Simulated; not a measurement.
Reactions of `[OH][SnH]([Cl])[Br]`.

Program: an electronic-structure code. Geometries: PBE0-D4/def2-TZVP. ΔE: electronic, gas phase. CCSD(T)/CBS is the MP2 limit (def2-TZVPP, def2-QZVPP) plus CCSD(T) − MP2 in def2-TZVPP, frozen cores. This one scheme is used for every species, atoms too. Functionals use def2-TZVPP. Open shells (•) are unrestricted, without spin–orbit coupling. Spin–orbit coupling would lower the free atoms: a little for Cl, O; clearly for Br; strongly for Sn. def2 core potentials past Kr. For Br, Sn outer-core shells are correlated without core-valence functions, so the limit isn't a true one: a few kJ/mol of doubt a bond, and 10 to 20 or more in all where bonds break to atoms. Scalar relativity is left out up to krypton. One conformer a species, not always the lowest.

| reaction | ωB97M-V (kJ/mol) | PBE0-D4 (kJ/mol) | CCSD(T)/CBS(def2) (kJ/mol) |
| --- | --- | --- | --- |
| `[OH][SnH]([Cl])[Br]` + CH₃OH → `C[O][SnH]([OH])[Cl]` + HBr | 80 | 87 | 78 |
| `[OH][SnH]([Cl])[Br]` + `CO[Si@@H](O)[Si@@H](O)Cl` → `C[O][SnH]([OH])[Br]` + `O[Si@@H](Cl)[Si@@H](O)Cl` | 63 | 62 | 60 |
| `[OH][SnH]([Cl])[Br]` + `C=C([SiH3])OC` → `C[O][SnH]([OH])[Cl]` + `C=C([SiH3])Br` | 85 | 91 | 75 |
| `[OH][SnH]([Cl])[Br]` + H₂O → `[OH][SnH]([OH])[Br]` + HCl | 64 | 69 | 65 |
| `[OH][SnH]([Cl])[Br]` → Br• + Cl• + 2 H• + O• + Sn• | 1685 | 1670 | 1725 |
| `[OH][SnH]([Cl])[Br]` + NH₃ → `[NH2][SnH]([OH])[Cl]` + HBr | 99 | 103 | 100 |
| `[OH][SnH]([Cl])[Br]` + `CCC(C)Cl` → `[CH3][SnH]([OH])[Br]` + `CCC(Cl)Cl` | 128 | 128 | 128 |
| `[OH][SnH]([Cl])[Br]` + `CCBO` → `[Cl][SnH2][Br]` + `OBCCO` | 101 | 99 | 111 |
| `[OH][SnH]([Cl])[Br]` + `F[SiH3]` → `[OH][SnH]([Cl])[SiH2]F` + HBr | 88 | 80 | 91 |
| `[OH][SnH]([Cl])[Br]` + H₂ → `[Cl][SnH2][Br]` + H₂O | 4 | 0 | 8 |

Largest T1 diagnostic: 0.013, for `C[O][SnH]([OH])[Cl]`.

Wall times of runs on species here (2 to 14 atoms): PBE0-D4/def2-TZVPP single point (23 runs), 0.05 to 8.5 s each on 2 to 4 threads, plus one NVIDIA H100 GPU for 2 of the runs; PBE0-D4/def2-TZVP vibrational analysis (15 runs), 0.15 s to 4 min each on 2 to 4 threads, plus one NVIDIA H100 GPU for one of the runs. They ran on various AMD EPYC, Arm Neoverse and Intel Xeon processors (where recorded). Some hosts and some GPUs were shared with other jobs. The program was a development build.
